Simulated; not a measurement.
HGa, SMILES `[GaH]` (charge 0, multiplicity 3).

Cartesian coordinates (Å):
SMILES: [GaH]
```xyz
2

Ga     0.8124     0.0000     0.0000
H     -0.8124     0.0000     0.0000
```
Charge 0, spin multiplicity 3.

Q: Give the CASSCF energy and the corrected energy for SC-NEVPT2@CASSCF(2e,2o)/cc-pVTZ // B3LYP-D3(BJ)/def2-TZVP.

A: 
```yaml
CASSCF energy: -1923.7825 Ha
corrected_energy: -1923.8989 Ha
```
